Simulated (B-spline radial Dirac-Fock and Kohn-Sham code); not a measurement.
Th: N4-O23O23 lines in intermediate coupling

System: atomic thorium, [Rn] 6d3 7s1 (an excited configuration).

Method: Dirac-Fock (average of configuration) total-energy differences with a finite nucleus, the Breit interaction including its frequency dependence, and self-energy and vacuum-polarisation corrections. Computed with a radial B-spline solver. The two-hole levels come from diagonalising the Coulomb interaction among the jj configurations; intensities are independent-particle Coulomb rates. Kinetic energies are from the vacuum level. Electron correlation is not included. Open outer shells are spectators and are not coupled to the holes.

```
kinetic energy (eV)  J  leading jj holes (weight)  leading LS term (weight)
              219.4  0                O2O2 (1.00)                ³P0 (0.62)
              267.5  2                O2O3 (1.00)                ¹D2 (0.70)
              270.2  1                O2O3 (1.00)                ³P1 (1.00)
              310.9  0                O3O3 (1.00)                ¹S0 (0.62)
              316.0  2                O3O3 (1.00)                ³P2 (0.70)
```

The intensity is shared as follows: 267.5 eV 66.4 %, 316.0 eV 20.4 %, 219.4 eV 11.7 %, 270.2 eV 0.9 %, 310.9 eV 0.5 %.

The strongest line, by its leading LS label ¹D2, lies at 267.5 eV. The mean weight of the leading component is 1.00 in jj and 0.73 in LS coupling, so jj labels describe these levels better.
